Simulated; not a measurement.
Cu(IH)(OH) (C3H5CuN2O). Total charge 0; singlet. Geometry r2SCAN-D4/def2-SVP, basis def2-TZVP.

```xyz
12

Cu   -1.1328    1.6905    0.6877
C    -0.1304    0.2664    0.1028
N     1.2183    0.2029   -0.1181
C     1.6357   -1.0383   -0.5634
C     0.5142   -1.8105   -0.6297
N    -0.5311   -0.9995   -0.2255
H     1.8233    1.0009    0.0346
H     2.6732   -1.2692   -0.7907
H     0.3805   -2.8474   -0.9265
H    -1.5011   -1.2847   -0.1673
O    -2.0013    3.1296    1.2565
H    -2.9484    2.9594    1.3396
```

| run | HOMO (eV) | LUMO (eV) |
| --- | --- | --- |
| A | -4.39 | -1.47 |
| B | -4.04 | -1.10 |
| C | -5.49 | -0.32 |
| D | -4.15 | -1.22 |
| E | -5.68 | -0.24 |
| F | -4.33 | -1.07 |

The runs used BLYP, LDA (SPW92), PBE, PBE0, r2SCAN, r2SCAN0. Estimate which is which.

A LDA (SPW92) (0 % exact exchange); B BLYP (0 % exact exchange); C PBE0 (25 % exact exchange); D PBE (0 % exact exchange); E r2SCAN0 (25 % exact exchange); F r2SCAN (0 % exact exchange). Exact exchange lowers occupied and raises empty levels; among semilocal functionals meta-GGAs tend to open the gap a little, and such runs are hard to tell apart. The gap grows from 2.92 eV (LDA (SPW92)) to 5.44 eV (r2SCAN0).

Timing: 6 timed runs behind this (inputs of 12 atoms) took 1.7 to 6 s of wall time each (median 3.8 s), on 4 threads of Intel Xeon Platinum 8223CL. For example: r2SCAN-D4/def2-TZVP single point, 4.4 s. Launch command: `dft run in.yaml --threads 4 --pin off --events-out ev --progress --plain --max-ram 8704MiB`. The hosts were shared, so the times are rough. The program was a development build.
